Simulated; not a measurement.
Species: the cadmium ion Cd+. Configuration: [Kr] 4d10 5s1 (the NIST ground configuration).

Method: Dirac Kohn-Sham, PBE, spin-unpolarised, spherical densities, point nucleus; computed with a radial shooting solver on a logarithmic mesh with Libxc functionals.

Energy parts (hartree):
part                        energy
total                  -5595.69438
kinetic                 5867.90982
electron-nucleus      -13561.66929
Hartree                 2252.54541
exchange-correlation    -154.48033

Orbitals (lengths in bohr, moments of r in powers of bohr; r(90%) holds 90 % of the orbital's charge):
[
 {"orbital": "1s1/2", "occ.": "2", "eigenvalue (hartree)": "-974.5341", "r(90%)": "0.0546"},
 {"orbital": "2s1/2", "occ.": "2", "eigenvalue (hartree)": "-144.9144", "r(90%)": "0.203"},
 {"orbital": "2p1/2", "occ.": "2", "eigenvalue (hartree)": "-134.9256", "r(90%)": "0.182"},
 {"orbital": "2p3/2", "occ.": "4", "eigenvalue (hartree)": "-127.8526", "r(90%)": "0.189"},
 {"orbital": "3s1/2", "occ.": "2", "eigenvalue (hartree)": "-27.27309", "r(90%)": "0.527"},
 {"orbital": "3p1/2", "occ.": "2", "eigenvalue (hartree)": "-23.27094", "r(90%)": "0.526"},
 {"orbital": "3p3/2", "occ.": "4", "eigenvalue (hartree)": "-22.00782", "r(90%)": "0.542"},
 {"orbital": "3d3/2", "occ.": "4", "eigenvalue (hartree)": "-14.92779", "r(90%)": "0.526"},
 {"orbital": "3d5/2", "occ.": "6", "eigenvalue (hartree)": "-14.67114", "r(90%)": "0.531"},
 {"orbital": "4s1/2", "occ.": "2", "eigenvalue (hartree)": "-4.21460", "r(90%)": "1.28"},
 {"orbital": "4p1/2", "occ.": "2", "eigenvalue (hartree)": "-2.93256", "r(90%)": "1.39"},
 {"orbital": "4p3/2", "occ.": "4", "eigenvalue (hartree)": "-2.71878", "r(90%)": "1.43"},
 {"orbital": "4d3/2", "occ.": "4", "eigenvalue (hartree)": "-0.76925", "r(90%)": "2.00"},
 {"orbital": "4d5/2", "occ.": "6", "eigenvalue (hartree)": "-0.74335", "r(90%)": "2.04"},
 {"orbital": "5s1/2", "occ.": "1", "eigenvalue (hartree)": "-0.47984", "r(90%)": "3.93"}
]

The highest occupied level is 5s1/2 at -13.057 eV. The density falls to 0.001 e/bohr^3 at r = 3.86 bohr. For comparison, the ionisation energy in NIST's Atomic Spectra Database is 16.908 eV (measured). In exact Kohn-Sham theory the highest level is minus the ionisation energy, but local and semilocal functionals leave it too shallow, through self-interaction and a potential that decays too fast; potentials with the right tail come closer. Summed over all electrons, <r^2> = 38.35 bohr^2, which gives a Langevin (diamagnetic) susceptibility term of -30.4 x 10^-6 cm^3/mol.

Beside tabulated values, note that spin-unpolarised runs miss the spin-polarisation part of the exchange energy of open shells.

Time and hardware: the calculation behind this needed 0.17 s of wall time on one thread (processor not recorded).
